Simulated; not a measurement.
Input (r2SCAN/def2-TZVPD):

Input:
```yaml
crystal:
  periodic: [false, false, false]
  atoms:
    - {symbol: La, position_ang: [0.33194215, -0.00544497, 0.39475573]}
    - {symbol: Cl, position_ang: [1.10912084, 0.37139276, -2.05737927]}
    - {symbol: Cl, position_ang: [-2.22210335, -0.35313609, 0.73378653]}
basis:
  gaussian:
    orbitals: def2-TZVPD
hamiltonian:
  xc: {name: r2SCAN}
magnetization: {spin_polarized: true, initial_magnetization: 1}
output: {forces: true}
```

Output:

```
WARN dft: RAYON_NUM_THREADS=1 ignored (pool sized by the plan → 1); use --threads N
Functional definition: r2SCAN
integrals: 0.07 GiB planned
896 factors; their error is unknown
mean field: 0.60 GiB planned
mean field evaluation 1: about -25906.0268 eV, gradient 1.9e1 eV
mean field evaluation 2: about -25901.3338 eV, gradient 3.6e1 eV
mean field evaluation 4: about -25908.1614 eV, gradient 2.1e0 eV
mean field evaluation 8: about -25908.1891 eV, gradient 6.8e-2 eV
mean field evaluation 16: about -25908.1805 eV, gradient 1.7e-4 eV
mean field evaluation 32: about -25907.7941 eV, gradient 1.2e0 eV
mean field -25908.18049550 eV, -952.1080720143 hartree, gradient 1.1e-5 eV, S^2 0.751998; 7 other end points of the search recorded, 0 dependent functions left out
the calculation of the forces begins
reference -25908.18053076 eV, -952.1080733099 hartree; 23, 22 occupied and 112, 113 virtual orbitals, 896 factors
Total energy: -25908.18053076 eV, -952.1080733099 hartree
Atom 0 at     0.331942    -0.005445     0.394756 Å, force    -0.046593     0.000764    -0.055410 eV/Å
Atom 1 at     1.109121     0.371393    -2.057379 Å, force    -0.044199    -0.015062     0.084258 eV/Å
Atom 2 at    -2.222103    -0.353136     0.733787 Å, force     0.090792     0.014298    -0.028849 eV/Å
Dipole moment:     0.761148    -0.012485     0.905180 e Å
```
